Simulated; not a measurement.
# Nudged elastic band run: CH7FSi2

input.yaml

```yaml
crystal:
  periodic: [false, false, false]
  atoms:
    - { symbol: Si, position_ang: [0.218978, 0.044902, -0.043475] }
    - { symbol: Si, position_ang: [1.038447, -0.064127, 2.157327] }
    - { symbol: H, position_ang: [-0.05487, -0.314198, 3.1209] }
    - { symbol: H, position_ang: [2.011655, -1.174431, 2.262281] }
    - { symbol: H, position_ang: [1.720245, 1.192866, 2.529236] }
    - { symbol: H, position_ang: [1.329419, 0.302793, -0.983273] }
    - { symbol: F, position_ang: [-0.790698, 1.29169, -0.147851] }
    - { symbol: C, position_ang: [-0.701281, -1.505819, -0.569588] }
    - { symbol: H, position_ang: [-1.531453, -1.72582, 0.09501] }
    - { symbol: H, position_ang: [-1.100573, -1.394362, -1.573822] }
    - { symbol: H, position_ang: [-0.038169, -2.367493, -0.571244] }
basis:
  gaussian: { orbitals: "6-31G*" }
hamiltonian:
  xc: hf
neb:
  order_check: false
  images: 5
  f_tol: 0.05
  max_iterations: 60
  final_atoms:
    - { symbol: Si, position_ang: [-1.27576259, 0.4702904, -0.65479908] }
    - { symbol: Si, position_ang: [1.85294808, -0.08027185, 2.66339636] }
    - { symbol: H, position_ang: [0.67601699, -0.71548618, 3.28532603] }
    - { symbol: H, position_ang: [3.08344006, -0.72391379, 3.16013938] }
    - { symbol: H, position_ang: [1.87515596, 1.35701844, 2.98967971] }
    - { symbol: H, position_ang: [1.77562043, -0.24902405, 1.19743922] }
    - { symbol: F, position_ang: [-0.81295949, 0.9775158, -2.11196983] }
    - { symbol: C, position_ang: [-1.26987648, -1.39997725, -0.99749806] }
    - { symbol: H, position_ang: [-1.53573006, -1.98096279, -0.11893389] }
    - { symbol: H, position_ang: [-1.97692774, -1.64122846, -1.79244119] }
    - { symbol: H, position_ang: [-0.29022518, -1.72795927, -1.34483765] }
  initial_path:
    images:
      - { positions_ang: [[0.218978, 0.044902, -0.043475], [1.038447, -0.064127, 2.157327], [-0.05487, -0.314198, 3.1209], [2.011655, -1.174431, 2.262281], [1.720245, 1.192866, 2.529236], [1.329419, 0.302793, -0.983273], [-0.790698, 1.29169, -0.147851], [-0.701281, -1.505819, -0.569588], [-1.531453, -1.72582, 0.09501], [-1.100573, -1.394362, -1.573822], [-0.038169, -2.367493, -0.571244]] }
      - { positions_ang: [[0.14655916, 0.03083989, -0.0283472], [1.12782684, -0.0452313, 2.11818029], [-0.03979776, -0.34793237, 2.92134014], [2.11255888, -1.09817419, 2.34996597], [1.68402186, 1.23928402, 2.53081905], [1.43973352, 0.20227331, -0.63196857], [-0.77546658, 1.29547231, -0.27306107], [-0.76041204, -1.51045158, -0.58965402], [-1.48118493, -1.82887942, 0.13517307], [-1.279307, -1.33726118, -1.51066531], [-0.07283196, -2.31393848, -0.74628134]] }
      - { positions_ang: [[0.07414033, 0.01677778, -0.0132194], [1.21720668, -0.0263356, 2.07903358], [-0.02472552, -0.38166675, 2.72178029], [2.21346276, -1.02191738, 2.43765094], [1.64779872, 1.28570204, 2.53240209], [1.55004804, 0.10175361, -0.28066414], [-0.76023517, 1.29925462, -0.39827114], [-0.81954307, -1.51508416, -0.60972004], [-1.43091685, -1.93193884, 0.17533615], [-1.45804099, -1.28016035, -1.44750863], [-0.10749492, -2.26038396, -0.92131869]] }
      - { positions_ang: [[0.00172149, 0.00271566, 0.0019084], [1.30658652, -0.0074399, 2.03988686], [-0.00965327, -0.41540112, 2.52222043], [2.31436664, -0.94566056, 2.52533591], [1.61157558, 1.33212006, 2.53398514], [1.66036256, 0.00123392, 0.07064028], [-0.74500375, 1.30303692, -0.52348121], [-0.87867411, -1.51971674, -0.62978607], [-1.38064878, -2.03499827, 0.21549922], [-1.63677499, -1.22305953, -1.38435194], [-0.14215788, -2.20682943, -1.09635603]] }
      - { positions_ang: [[-0.42410654, 0.15857391, -0.21699409], [1.48870704, -0.03171722, 2.24772336], [0.21890348, -0.51542948, 2.77658896], [2.57072444, -0.87174497, 2.73693707], [1.69943571, 1.34041952, 2.68588333], [1.69878185, -0.0821854, 0.44623993], [-0.76765566, 1.19452988, -1.05297742], [-1.0090749, -1.47980358, -0.75235673], [-1.43234254, -2.01698644, 0.10402152], [-1.75015924, -1.36244917, -1.52038169], [-0.19151365, -2.04720605, -1.17918324]] }
      - { positions_ang: [[-0.84993456, 0.31443216, -0.43589659], [1.67082756, -0.05599453, 2.45555986], [0.44746024, -0.61545783, 3.03095749], [2.82708225, -0.79782938, 2.94853822], [1.78729583, 1.34871898, 2.83778152], [1.73720114, -0.16560473, 0.82183958], [-0.79030758, 1.08602284, -1.58247362], [-1.13947569, -1.43989041, -0.87492739], [-1.4840363, -1.99897462, -0.00745618], [-1.86354349, -1.50183882, -1.65641144], [-0.24086941, -1.88758266, -1.26201044]] }
      - { positions_ang: [[-1.27576259, 0.4702904, -0.65479908], [1.85294808, -0.08027185, 2.66339636], [0.67601699, -0.71548618, 3.28532603], [3.08344006, -0.72391379, 3.16013938], [1.87515596, 1.35701844, 2.98967971], [1.77562043, -0.24902405, 1.19743922], [-0.81295949, 0.9775158, -2.11196983], [-1.26987648, -1.39997725, -0.99749806], [-1.53573006, -1.98096279, -0.11893389], [-1.97692774, -1.64122846, -1.79244119], [-0.29022518, -1.72795927, -1.34483765]] }
```

Command:

```bash
$ dft run input.yaml --threads 1 --pin off --max-ram 2048MiB --backend cpu --events-out ev --progress --plain --runs-dir out
```

Output, in part (warnings, iteration lines, the closing report on the highest movable image, with atoms numbered from 0):

```
NEB end point (image 0): max|allowed force component| = 1.008e-2 eV/Å (the criterion of neb.relax_end_points is 1.000e-2)
NEB end point (image 6): max|allowed force component| = 2.873e-2 eV/Å (the criterion of neb.relax_end_points is 1.000e-2)
NEB iter   1: max|band force component| = 1.453e1 eV/Å  barrier→ = 5.6101 eV  barrier← = 3.8240 eV  Δτ_max = 0.2000 Å  (234 SCF iters)
NEB iter   2: max|band force component| = 6.553e0 eV/Å  barrier→ = 4.3655 eV  barrier← = 2.5795 eV  Δτ_max = 0.2000 Å  (157 SCF iters)
NEB iter   3: max|band force component| = 3.906e0 eV/Å  barrier→ = 4.1610 eV  barrier← = 2.3749 eV  Δτ_max = 0.2000 Å  (156 SCF iters)
NEB iter   4: max|band force component| = 1.433e0 eV/Å  barrier→ = 3.5562 eV  barrier← = 1.7702 eV  Δτ_max = 0.2000 Å  (155 SCF iters)
NEB iter   5: max|band force component| = 2.256e0 eV/Å  barrier→ = 3.2423 eV  barrier← = 1.4562 eV  Δτ_max = 0.0998 Å  (151 SCF iters)
NEB iter   6: max|band force component| = 8.259e-1 eV/Å  barrier→ = 3.0053 eV  barrier← = 1.2192 eV  Δτ_max = 0.2000 Å  (152 SCF iters)
NEB iter   7: max|band force component| = 6.085e-1 eV/Å  barrier→ = 2.8810 eV  barrier← = 1.0949 eV  CI = image 3  Δτ_max = 0.1974 Å  (152 SCF iters)
NEB iter   8: max|band force component| = 5.752e-1 eV/Å  barrier→ = 2.9567 eV  barrier← = 1.1707 eV  CI = image 3  Δτ_max = 0.2000 Å  (144 SCF iters)
NEB iter   9: max|band force component| = 8.770e-1 eV/Å  barrier→ = 2.9507 eV  barrier← = 1.1646 eV  CI = image 3  Δτ_max = 0.0997 Å  (150 SCF iters)
NEB iter  10: max|band force component| = 3.052e-1 eV/Å  barrier→ = 2.9714 eV  barrier← = 1.1853 eV  CI = image 3  Δτ_max = 0.0994 Å  (152 SCF iters)
NEB iter  11: max|band force component| = 1.032e-1 eV/Å  barrier→ = 2.9572 eV  barrier← = 1.1711 eV  CI = image 3  Δτ_max = 0.1984 Å  (151 SCF iters)
NEB iter  12: max|band force component| = 1.694e-1 eV/Å  barrier→ = 2.9448 eV  barrier← = 1.1588 eV  CI = image 3  Δτ_max = 0.0947 Å  (147 SCF iters)
NEB iter  13: max|band force component| = 1.582e-1 eV/Å  barrier→ = 2.9445 eV  barrier← = 1.1585 eV  CI = image 3  Δτ_max = 0.0531 Å  (150 SCF iters)
NEB iter  14: max|band force component| = 8.648e-2 eV/Å  barrier→ = 2.9422 eV  barrier← = 1.1561 eV  CI = image 3  Δτ_max = 0.0475 Å  (134 SCF iters)
NEB iter  15: max|band force component| = 5.953e-2 eV/Å  barrier→ = 2.9418 eV  barrier← = 1.1557 eV  CI = image 3  Δτ_max = 0.0313 Å  (135 SCF iters)
NEB iter  16: max|band force component| = 3.454e-2 eV/Å  barrier→ = 2.9415 eV  barrier← = 1.1554 eV  CI = image 3  Δτ_max = 0.0302 Å  (132 SCF iters)
NEB iter  17: max|band force component| = 3.454e-2 eV/Å  barrier→ = 2.9411 eV  barrier← = 1.1550 eV  CI = image 3  Δτ_max = 0.0000 Å  (196 SCF iters)
Total energy: -19569.56760419 eV, -719.1683447245 hartree
Atom 0 at    -0.322026     0.100609     0.225199 Å, force     0.008389     0.009959     0.001382 eV/Å
Atom 1 at     1.127788     0.015065     2.123542 Å, force    -0.011628    -0.008177     0.003423 eV/Å
Atom 2 at     0.248790    -0.503657     3.185538 Å, force     0.007849     0.006378     0.010887 eV/Å
Atom 3 at     2.401737    -0.721643     2.299706 Å, force    -0.004910    -0.004003    -0.000611 eV/Å
Atom 4 at     1.445659     1.446429     2.217772 Å, force    -0.003994    -0.002959    -0.008883 eV/Å
Atom 5 at     1.189079    -0.571411     0.491357 Å, force     0.002726     0.005451    -0.011196 eV/Å
Atom 6 at     0.105891     1.185738    -0.889198 Å, force    -0.002978    -0.005126     0.007260 eV/Å
Atom 7 at    -0.921643    -1.431790    -0.709014 Å, force     0.003132     0.002023     0.000000 eV/Å
Atom 8 at    -0.888507    -2.301771    -0.058558 Å, force    -0.000175     0.000483    -0.000015 eV/Å
Atom 9 at    -1.953922    -1.293911    -1.016391 Å, force     0.001581    -0.001855    -0.001344 eV/Å
Atom 10 at    -0.331147    -1.637655    -1.594452 Å, force     0.000008    -0.002175    -0.000903 eV/Å
Dipole moment:    -0.083678    -0.295427     0.186433 e Å
```

The run converged. The band force fell under the threshold earlier too, but the program's further tests of the path sent the band on. Neighbouring images differ by up to 2.6 eV, so the band resolves the path poorly. A vibrational analysis at the climbing image gives 2 clearly imaginary modes (577i, 125i cm⁻¹): a point of higher order, so a lower path passes nearby. The orbitals stay closed-shell, which can raise the energy where a bond breaks towards radicals; this wasn't checked here.

Final band (atoms are numbered from 1 in the order of the input):

```
image  path coordinate (Å)  energy (eV)  Si1–Si2 (Å)  Si1–H6 (Å)  Si2–H6 (Å)
    0                 0.00         0.00         2.35        1.48        3.18
    1                 1.38         0.06         2.35        1.48        3.16
    2                 2.77         0.30         2.34        1.46        2.83
    3                 4.15         2.94         2.39        1.68        1.74
    4                 5.29         1.94         3.35        2.46        1.48
    5                 6.42         1.81         4.06        3.06        1.48
    6                 7.55         1.79         4.59        3.64        1.48
```

Run time: 2.3 min on 1 thread of Arm Neoverse V1 (shared host), peak memory 0.15 GiB.
